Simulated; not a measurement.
Reaction (formal exchange of groups at a Ge–B bond): `C[BH][GeH3]` + `C1[SiH2][SiH2]1` → `[GeH3][CH]1[SiH2][SiH2]1` + `BC`

Computed with an electronic-structure code on PBE0-D4/def2-TZVP structures; ΔE is electronic, products minus reactants. CBS: MP2 limit from def2 TZ/QZ plus the TZ coupled-cluster correction, frozen cores. This one scheme is used for every species. Functionals use def2-TZVPP. B3LYP here is the variant with VWN-RPA as its local correlation; programs differ in this. For Ge outer-core shells are correlated without core-valence functions, which leaves a few kJ/mol of doubt a bond. Scalar relativity is left out up to krypton.

```csv
level,ΔE (kJ/mol)
PBE-D4,-2.6
B3LYP-D4,-10.4
ωB97X-V,-12.2
ωB97M-V,-13.4
PBE0,-3.6
B3LYP,-3.1
CCSD/def2-TZVPP,-15.5
HF/def2-QZVPP,-17.6
```

(1) What does CCSD(T)/CBS give? (An estimate is asked.)

Largest T1 diagnostic among the species: 0.013.

Answers

(1) The calculation gave: -16.4 kJ/mol. The listed levels differ from it by 13.8, 6.0, 4.2, 3.0, 12.8, 13.3, 0.9, -1.2 kJ/mol.

From PBE to PBE0 (25 % exact exchange), in def2-TZVPP and without D4, ΔE moves by −5.4 kJ/mol. The D4 term adds −7.3 kJ/mol with B3LYP and −4.0 kJ/mol with PBE0; it sums over pairs of atoms, weighted by their polarisabilities, and B3LYP, whose exchange is more repulsive, gets the larger term.

CCSD(T)/CBS has its own doubt, a few kJ/mol and more with outer-core shells, so smaller differences from it don't rank the levels.

Wall-clock times of runs on species here (7 to 12 atoms): PBE-D4/def2-TZVPP single point (4 runs), 1.5 to 3.5 s each on 2 to 4 threads; PBE0-D4/def2-TZVP vibrational analysis (3 runs), 38 s to 2.3 min each on 2 threads. They ran on AMD EPYC 7B13 or Intel Xeon Platinum 8488C (where recorded). Some hosts were shared with other jobs. The program was a development build.
